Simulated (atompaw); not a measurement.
## Logarithmic derivatives: radium, PAW (atompaw)

```
Element                 : Ra
Generator               : atompaw 4.2.0.5
Type                    : PAW
Functional              : PBE
Relativity              : scalar-relativistic
Frozen core             : [Xe] 4f14 5d10
Valence charge          : 10
Reference configuration : 6s2 6p6 6d0 7s1 7p1
Partial waves           : 6s (bound): rc 2.80 bohr; 7s (bound): rc 2.55 bohr; 6p (bound): rc 3.00 bohr; 7p (bound): rc 3.00 bohr; 6d (bound, empty): rc 3.00 bohr; 6d channel at 1.85 Ry: rc 3.00 bohr
Local potential         : troulliermartins scheme with l = 3 at 0 Ry, radius 2.90 bohr
Core correction         : smooth core density matched at 3.00 bohr
Augmentation charge     : sinc compensation charge, radius 2.20 bohr; PAW radius 3.00 bohr; waves and projectors: custom polynom2 7 10 vanderbiltortho
```

The phase is arctan(r·u′/u) with u = r·R(r), unwrapped; energies in Ry, scanned from -5 to 5 Ry. A pole is an energy at which the radial function vanishes at the test radius. The pseudo phase is shifted by a multiple of π to meet the all-electron one at the reference energy, and phase errors are pseudo minus all-electron; the curves can meet again beyond the range given. Levels narrower than the energy grid can be missing from the lists of poles.

```
channel  radius (bohr)  reference energy (Ry)  poles, all-electron  poles, pseudo  unbroken range about the reference energy with phases within 0.05 rad  phase error 1 Ry above the reference energy (rad)
      s           3.02                  -0.30          -2.52, 3.30    -2.52, 3.18                                                              below 3.8                                             +0.022
      p           3.02                  -0.12                -0.87    -0.87, 0.86                                                              below 0.7                                             -2.922
      d           3.02                  -0.16                 1.33     1.33, 4.18                                                              below 3.2                                             -0.001
```

Note: ghost state, extra bound levels that the all-electron valence spectrum of the same l lacks: s at -73.3 eV. A true bound ghost makes a file unfit for plane-wave use.

Phases in the s channel:

| E (Ry) | all-electron | pseudo |
| --- | --- | --- |
| -5.00 | 1.395 | 1.406 |
| -4.76 | 1.388 | 1.395 |
| -4.52 | 1.379 | 1.385 |
| -4.28 | 1.369 | 1.374 |
| -4.04 | 1.356 | 1.361 |
| -3.80 | 1.339 | 1.344 |
| -3.56 | 1.315 | 1.319 |
| -3.32 | 1.273 | 1.277 |
| -3.08 | 1.173 | 1.179 |
| -2.84 | 0.460 | 0.474 |
| -2.60 | -1.488 | -1.487 |
| -2.36 | -1.659 | -1.658 |
| -2.12 | -1.721 | -1.719 |
| -1.88 | -1.760 | -1.758 |
| -1.64 | -1.792 | -1.791 |
| -1.40 | -1.825 | -1.824 |
| -1.16 | -1.861 | -1.860 |
| -0.92 | -1.905 | -1.904 |
| -0.68 | -1.962 | -1.962 |
| -0.44 | -2.043 | -2.043 |
| -0.20 | -2.167 | -2.167 |
| 0.04 | -2.375 | -2.374 |
| 0.28 | -2.754 | -2.746 |
| 0.52 | -3.341 | -3.321 |
| 0.76 | -3.867 | -3.845 |
| 1.00 | -4.173 | -4.155 |
| 1.24 | -4.344 | -4.330 |
| 1.48 | -4.448 | -4.437 |
| 1.72 | -4.518 | -4.509 |
| 1.96 | -4.568 | -4.561 |
| 2.20 | -4.606 | -4.601 |
| 2.44 | -4.637 | -4.633 |
| 2.68 | -4.662 | -4.661 |
| 2.92 | -4.683 | -4.686 |
| 3.16 | -4.702 | -4.711 |
| 3.40 | -4.720 | -4.736 |
| 3.64 | -4.736 | -4.765 |
| 3.88 | -4.752 | -4.803 |
| 4.12 | -4.767 | -4.864 |
| 4.36 | -4.783 | -5.000 |
| 4.60 | -4.799 | -5.661 |
| 4.84 | -4.817 | -7.356 |

Timing: the atompaw run behind this took 8.9 s of wall time on one thread (processor not recorded).
